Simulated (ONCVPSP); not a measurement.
**nobelium: ONCV pseudisation with PBEsol, scalar-relativistic reference atom.**

ONCVPSP 4.0.1 input, shortened (lines: element, Z, core and valence counts, functional; n l f; lmax; l rc ep ncon nbas qcut; lloc lpopt rc5 dvloc0; l nproj debl; icmod fcfact rcfact), PBEsol, scalar-relativistic:

```
  No 102.00   13    4  -116133      upf
    1    0    2.00
    2    0    2.00
    2    1    6.00
    3    0    2.00
    3    1    6.00
    3    2   10.00
    4    0    2.00
    4    1    6.00
    4    2   10.00
    4    3   14.00
    5    0    2.00
    5    1    6.00
    5    2   10.00
    5    3   14.00
    6    0    2.00
    6    1    6.00
    7    0    1.75
    3
    0    2.20    0.00    5    8    6.10
    1    1.65    0.00    4    7    4.30
    2    1.75    0.31    4    8    5.80
    3    1.15    0.00    4    9   17.60
    4    5    0.95   -1.00
    0    2    1.20
    1    1    3.60
    2    1    1.70
    3    2    1.60
    0    0.00    0.00
```

In the d channel the program set the typed energies aside and used 0.050 Ha.

All-electron outer shells of the reference configuration (PBEsol, scalar-relativistic, ld1.x):

| shell | level (eV) | outermost node (bohr) | outermost maximum (bohr) |
| --- | --- | --- | --- |
| 6s | -65.75 | 0.64 | 1.09 |
| 6p | -27.32 | 0.73 | 1.35 |
| 5f | -7.44 | 0.36 | 0.79 |
| 7s | -5.49 | 1.45 | 3.04 |

**Question.** Does the generator finish with these settings?

**Answer.** Yes, a potential is produced and its reference levels are reproduced.

**Question.** Estimate the cutoffs (Ha) at which the residual kinetic energy of the hardest occupied pseudo-wave falls to 1 and 0.1 mHa per electron.

**Answer.** 98 Ha and 113 Ha.

**Question.** Does the potential have ghost states?

**Answer.** Ghosts flagged at negative energy: s at -372.0 eV, p at -203.7 eV, d at -44.6 eV; no localised positive-energy state flagged. A true bound ghost makes a file unfit for plane-wave use.

**Question.** Which valence shell sets the plane-wave cutoff?

**Answer.** 5f: 98 Ha for 1 mHa per electron, against 47 Ha for 6p.

**Question.** Tests: 5f14 6s2 6p6 7s2; 5f14 6s2 6p6 7s1; 5f14 6s2 6p6 7s0; 5f13 6s2 6p6 6d1 7s2. Which has the largest error in its energy relative to the reference configuration, and how large is it?

**Answer.** 5f13 6s2 6p6 6d1 7s2, with +48 meV (all-electron minus pseudo) on +6.48 eV.

Timing: the ONCVPSP run behind this took 7.6 s on one thread (processor not recorded).
